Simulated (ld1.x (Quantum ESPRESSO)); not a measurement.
**Te: PAW pseudisation with LDA (PZ), scalar-relativistic reference atom.**

| Quantity | Value |
| --- | --- |
| Element | tellurium |
| Generator | ld1.x (Quantum ESPRESSO) 7.5 |
| Type | PAW |
| Functional | LDA (PZ) |
| Relativity | scalar-relativistic |
| Frozen core | [Kr] |
| Valence charge | 16 |
| Reference configuration | 4d10 5s2 5p4 |
| Partial waves | 5s (bound): rcut 1.40, rcutus 1.50 bohr; 5s channel at -0.7 Ry: rcut 1.40, rcutus 1.50 bohr; 5p (bound): rcut 2.00, rcutus 2.50 bohr; 5p channel at 2.5 Ry: rcut 2.00, rcutus 2.50 bohr; 4d (bound): rcut 1.05, rcutus 1.30 bohr; 4d channel at -1.85 Ry: rcut 1.05, rcutus 1.30 bohr |
| Local potential | all-electron potential smoothed inside 1.00 bohr (lloc = -1) |
| Core correction | Bessel-smoothed model core inside 0.70 bohr |
| Augmentation charge | BESSEL, radius 0.85 bohr |

All-electron outer shells of the reference configuration (LDA (PZ), scalar-relativistic, ld1.x):

```
shell  level (eV)  outermost node (bohr)  outermost maximum (bohr)
   4s     -163.99                   0.38                      0.70
   4p     -114.19                   0.38                      0.74
   4d      -41.70                   0.36                      0.81
   5s      -15.36                   0.91                      1.77
   5p       -6.12                   1.00                      2.17
```

Does this generation succeed?

No. ld1.x (Quantum ESPRESSO) 7.5 stopped with "run_pseudo: Errors in PS-KS equation": the pseudo-atom solver did not find the valence states with the expected number of nodes, which is the usual sign of a ghost state. Before that it printed "Warning: n=1, l=0 expected 0 nodes, found 1".

Time and hardware: the run behind this lasted 0.77 s of wall time on one thread (processor not recorded).
